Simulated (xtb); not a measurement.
xtb input (GFN1-xTB):

```bash
xtb mol.xyz --gfn 1 --sp --chrg -1 --uhf 1
```
mol.xyz:
```
5

Si    -0.00674366    -0.19492723     0.00764285
Cl     2.30743074     0.06672930     0.07200120
Cl    -2.29751271     0.21995399    -0.08324168
H     -0.07602845    -1.02381537     1.24471350
H      0.00183316    -1.12081928    -1.16062514
```

Output:

```
-----------------------------------------------------------
     |                   =====================                   |
     |                           x T B                           |
     |                   =====================                   |
     |                         S. Grimme                         |
     |          Mulliken Center for Theoretical Chemistry        |
     |                    University of Bonn                     |
      -----------------------------------------------------------

   xtb is free software: you can redistribute it and/or modify it under
   the terms of the GNU Lesser General Public License as published by
   the Free Software Foundation, either version 3 of the License, or
   (at your option) any later version.

   xtb is distributed in the hope that it will be useful,
   but WITHOUT ANY WARRANTY; without even the implied warranty of
   MERCHANTABILITY or FITNESS FOR A PARTICULAR PURPOSE.  See the
   GNU Lesser General Public License for more details.

   Cite this work as:
   * C. Bannwarth, E. Caldeweyher, S. Ehlert, A. Hansen, P. Pracht,
     J. Seibert, S. Spicher, S. Grimme, WIREs Comput. Mol. Sci., 2020, 11,
     e01493. DOI: 10.1002/wcms.1493

   for GFN2-xTB:
   * C. Bannwarth, S. Ehlert and S. Grimme., J. Chem. Theory Comput., 2019,
     15, 1652-1671. DOI: 10.1021/acs.jctc.8b01176
   for GFN1-xTB:
   * S. Grimme, C. Bannwarth, P. Shushkov, J. Chem. Theory Comput., 2017,
     13, 1989-2009. DOI: 10.1021/acs.jctc.7b00118
   for GFN0-xTB:
   * P. Pracht, E. Caldeweyher, S. Ehlert, S. Grimme, ChemRxiv, 2019, preprint.
     DOI: 10.26434/chemrxiv.8326202.v1
   for GFN-FF:
   * S. Spicher and S. Grimme, Angew. Chem. Int. Ed., 2020, 59, 15665-15673.
     DOI: 10.1002/anie.202004239

   for ALPB and GBSA implicit solvation:
   * S. Ehlert, M. Stahn, S. Spicher, S. Grimme, J. Chem. Theory Comput.,
     2021, 17, 4250-4261. DOI: 10.1021/acs.jctc.1c00471

   for ddCOSMO and CPCM-X implicit solvation:
   * M. Stahn, S. Ehlert, S. Grimme, J. Phys. Chem. A,
     2023, XX, XXXX-XXXX. DOI: 10.1021/acs.jpca.3c04382

   for DFT-D4:
   * E. Caldeweyher, C. Bannwarth and S. Grimme, J. Chem. Phys., 2017,
     147, 034112. DOI: 10.1063/1.4993215
   * E. Caldeweyher, S. Ehlert, A. Hansen, H. Neugebauer, S. Spicher,
     C. Bannwarth and S. Grimme, J. Chem. Phys., 2019, 150, 154122.
     DOI: 10.1063/1.5090222
   * E. Caldeweyher, J.-M. Mewes, S. Ehlert and S. Grimme, Phys. Chem. Chem. Phys.
     2020, 22, 8499-8512. DOI: 10.1039/D0CP00502A

   for sTDA-xTB:
   * S. Grimme and C. Bannwarth, J. Chem. Phys., 2016, 145, 054103.
     DOI: 10.1063/1.4959605

   in the mass-spec context:
   * V. Asgeirsson, C. Bauer and S. Grimme, Chem. Sci., 2017, 8, 4879.
     DOI: 10.1039/c7sc00601b
   * J. Koopman and S. Grimme, ACS Omega 2019, 4, 12, 15120-15133.
     DOI: 10.1021/acsomega.9b02011

   for metadynamics refer to:
   * S. Grimme, J. Chem. Theory Comput., 2019, 155, 2847-2862
     DOI: 10.1021/acs.jctc.9b00143

   for SPH calculations refer to:
   * S. Spicher and S. Grimme, J. Chem. Theory Comput., 2021, 17, 1701-1714
     DOI: 10.1021/acs.jctc.0c01306

   for ONIOM refer to:
   * C. Plett, A. Katbashev, S. Ehlert, S. Grimme, M. Bursch,
     Phys. Chem. Chem. Phys., 2023, 25, 17860-17868. DOI: 10.1039/D3CP02178E

   for DIPRO refer to:
   * J. Kohn, N. Gildemeister, S. Grimme, D. Fazzi, A. Hansen,
     J. Chem. Phys., 2023, just accepted.

   for PTB refer to:
   * S. Grimme, M. Mueller, A. Hansen, J. Chem. Phys., 2023, 158, 124111.
     DOI: 10.1063/5.0137838

   with help from (in alphabetical order)
   P. Atkinson, C. Bannwarth, F. Bohle, G. Brandenburg, E. Caldeweyher
   M. Checinski, S. Dohm, S. Ehlert, S. Ehrlich, I. Gerasimov, C. Hölzer
   A. Katbashev, J. Kohn, J. Koopman, C. Lavigne, S. Lehtola, F. März, M. Müller,
   F. Musil, H. Neugebauer, J. Pisarek, C. Plett, P. Pracht, F. Pultar,
   J. Seibert, P. Shushkov, S. Spicher, M. Stahn, M. Steiner, T. Strunk,
   J. Stückrath, T. Rose, and J. Unsleber

   ID    Z sym.   atoms
    1   14 Si     1
    2   17 Cl     2, 3
    3    1 H      4, 5

           -------------------------------------------------
          |                Calculation Setup                |
           -------------------------------------------------

           -------------------------------------------------
          |                 G F N 1 - x T B                 |
           -------------------------------------------------

        Reference                      10.1021/acs.jctc.7b00118
      * Hamiltonian:
        H0-scaling (s, p, d)           1.850000    2.250000    2.000000
        zeta-weighting                 0.000000
      * Dispersion:
        s8                             2.400000
        a1                             0.630000
        a2                             5.000000
        s9                             0.000000
      * Repulsion:
        kExp                           1.500000
        rExp                           1.000000
      * Coulomb:
        alpha                          2.000000
        third order                    atomic
        anisotropic                    false
      * Halogen bond correction:
        rad-scale                      1.300000
        damping                        0.440000

          ...................................................
          :                      SETUP                      :
          :.................................................:
          :  # basis functions                  34          :
          :  # atomic orbitals                  31          :
          :  # shells                           13          :
          :  # electrons                        21          :
          :  # halogen bonds                     0          :
          :  max. iterations                   250          :
          :  Hamiltonian                  GFN1-xTB          :
          :  restarted?                      false          :
          :  GBSA solvation                  false          :
          :  PC potential                    false          :
          :  electronic temp.          300.0000000     K    :
          :  accuracy                    1.0000000          :
          :  -> integral cutoff          0.2500000E+02      :
          :  -> integral neglect         0.1000000E-07      :
          :  -> SCF convergence          0.1000000E-05 Eh   :
          :  -> wf. convergence          0.2000000E-04 e    :
          :  Broyden damping             0.4000000          :
          :  net charge                         -1          :
          :  unpaired electrons                  1          :
          ...................................................

 iter      E             dE          RMSdq      gap      omega  full diag
   1    -11.7551910 -0.117552E+02  0.479E+00    4.08       0.0  T
   2    -11.7563712 -0.118016E-02  0.283E+00    4.03       1.0  T
   3    -11.7564809 -0.109699E-03  0.205E-01    3.97       1.0  T
   4    -11.7565728 -0.919719E-04  0.935E-02    4.00       1.0  T
   5    -11.7565919 -0.190703E-04  0.480E-02    4.00       1.0  T
   6    -11.7565963 -0.436781E-05  0.195E-02    3.99       2.3  T
   7    -11.7565970 -0.751139E-06  0.107E-04    3.99     416.3  T
   8    -11.7565970 -0.190905E-10  0.330E-06    3.99   13553.3  T

   *** convergence criteria satisfied after 8 iterations ***

         #    Occupation            Energy/Eh            Energy/eV
      -------------------------------------------------------------
         1        2.0000           -0.7089288             -19.2909
       ...           ...                  ...                  ...
         5        2.0000           -0.3188641              -8.6767
         6        2.0000           -0.3143344              -8.5535
         7        2.0000           -0.3137654              -8.5380
         8        2.0000           -0.3132073              -8.5228
         9        2.0000           -0.2927849              -7.9671
        10        2.0000           -0.2773108              -7.5460
        11        1.0000           -0.1377018              -3.7471 (HOMO)
        12                          0.0089750               0.2442 (LUMO)
        13                          0.0348692               0.9488
        14                          0.0740544               2.0151
        15                          0.1195271               3.2525
        16                          0.1275253               3.4701
       ...                                ...                  ...
        31                          1.4322251              38.9728
      -------------------------------------------------------------
                  HL-Gap            0.1466768 Eh            3.9913 eV
             Fermi-level           -0.1359349 Eh           -3.6990 eV

 SCC (total)                   0 d,  0 h,  0 min,  0.004 sec
 SCC setup                      ...        0 min,  0.000 sec (  1.501%)
 Dispersion                     ...        0 min,  0.000 sec (  0.796%)
 classical contributions        ...        0 min,  0.000 sec (  0.392%)
 integral evaluation            ...        0 min,  0.001 sec ( 27.906%)
 iterations                     ...        0 min,  0.001 sec ( 27.701%)
 molecular gradient             ...        0 min,  0.001 sec ( 39.183%)
 printout                       ...        0 min,  0.000 sec (  2.365%)

         :::::::::::::::::::::::::::::::::::::::::::::::::::::
         ::                     SUMMARY                     ::
         :::::::::::::::::::::::::::::::::::::::::::::::::::::
         :: total energy             -11.740860639422 Eh    ::
         :: gradient norm              0.023020138576 Eh/a0 ::
         :: HOMO-LUMO gap              3.991278751128 eV    ::
         ::.................................................::
         :: SCC energy               -11.756597030815 Eh    ::
         :: -> electrostatic           0.086434520017 Eh    ::
         :: repulsion energy           0.017341412969 Eh    ::
         :: dispersion energy         -0.001605021576 Eh    ::
         :: halogen bond corr.         0.000000000000 Eh    ::
         :: add. restraining           0.000000000000 Eh    ::
         :: total charge              -1.000000000000 e     ::
         :::::::::::::::::::::::::::::::::::::::::::::::::::::

           -------------------------------------------------
          |                Property Printout                |
           -------------------------------------------------

    * Orbital Energies and Occupations

         #    Occupation            Energy/Eh            Energy/eV
      -------------------------------------------------------------
         1        2.0000           -0.7089288             -19.2909
         2        2.0000           -0.7034711             -19.1424
         3        2.0000           -0.4190644             -11.4033
         4        2.0000           -0.3325127              -9.0481
         5        2.0000           -0.3188641              -8.6767
         6        2.0000           -0.3143344              -8.5535
         7        2.0000           -0.3137654              -8.5380
         8        2.0000           -0.3132073              -8.5228
         9        2.0000           -0.2927849              -7.9671
        10        2.0000           -0.2773108              -7.5460
        11        1.0000           -0.1377018              -3.7471 (HOMO)
        12                          0.0089750               0.2442 (LUMO)
        13                          0.0348692               0.9488
        14                          0.0740544               2.0151
        15                          0.1195271               3.2525
        16                          0.1275253               3.4701
        17                          0.1332658               3.6263
        18                          0.1383301               3.7642
Note: The following floating-point exceptions are signalling: IEEE_DENORMAL
normal termination of xtb
        19                          0.1520768               4.1382
        20                          0.1595809               4.3424
        21                          0.1595811               4.3424
        22                          0.1613347               4.3901
       ...                                ...                  ...
        31                          1.4322251              38.9728
      -------------------------------------------------------------
                  HL-Gap            0.1466768 Eh            3.9913 eV
             Fermi-level           -0.1359349 Eh           -3.6990 eV

  Mulliken/CM5 charges         n(s)   n(p)   n(d)
     1Si    0.11880 -0.08129   1.331  1.908  0.643
     2Cl   -0.47034 -0.45086   1.934  5.533  0.004
     3Cl   -0.47034 -0.45086   1.934  5.533  0.004
     4H    -0.08906 -0.00850   1.089  0.000  0.000
     5H    -0.08906 -0.00850   1.089  0.000  0.000

Wiberg/Mayer (AO) data.
largest (>0.10) Wiberg bond orders for each atom

 ---------------------------------------------------------------------------
     #   Z sym  total        # sym  WBO       # sym  WBO       # sym  WBO
 ---------------------------------------------------------------------------
     1  14 Si   3.707 --     4 H    0.963     5 H    0.963     3 Cl   0.890
                             2 Cl   0.890
     2  17 Cl   0.935 --     1 Si   0.890
     3  17 Cl   0.935 --     1 Si   0.890
     4   1 H    1.011 --     1 Si   0.963
     5   1 H    1.011 --     1 Si   0.963
 ---------------------------------------------------------------------------

Topologies differ in total number of bonds
Writing topology from bond orders to xtbtopo.mol

 dipole moment from electron density (au)
     X       Y       Z
  -0.0043  -0.1249   0.0049  total (Debye):    0.318

           -------------------------------------------------
          | TOTAL ENERGY              -11.740860639422 Eh   |
          | GRADIENT NORM               0.023020138576 Eh/α |
          | HOMO-LUMO GAP               3.991278751128 eV   |
           -------------------------------------------------

------------------------------------------------------------------------
------------------------------------------------------------------------
 total:
 SCF:
```
